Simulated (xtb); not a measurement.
The aim was a calculation of Br3Sn (SMILES [Br][Sn+]([Br])[Br]), charge +1, singlet, geometry from GFN2-xTB (such geometries of metal compounds can be far from the true shape) with GFN2-xTB with ALPB(water) in xtb.

Input for xtb:
```
$ xtb mol.xyz --gfn 2 --chrg 1 --uhf 0 --alpb water --json

# file mol.xyz
4
Sn   -0.00000000    0.00000000    0.00000000
Br   -1.99407378   -1.54743063   -0.18843106
Br   -0.04903946    2.26951936   -1.11948875
Br    2.04311323   -0.72208873    1.30791981
```

Output, abridged:

```
########################################################################
[ERROR] Program stopped due to fatal error
-2- reading geometry input 'mol.xyz' failed
-1- Error: Atom number missmatch in xyz file
 --> mol.xyz:1:1
  |
1 | 4
  | ^ found 3 atoms in input
  |
########################################################################
```

Task: Diagnose this run.

Result: The XYZ file lacks its comment line. The program stops before any SCF cycle: `-1- Error: Atom number missmatch in xyz file`. Mend: add the second line.
```diff
 4
+
```
The mended run converges to -14.06531 Eh.
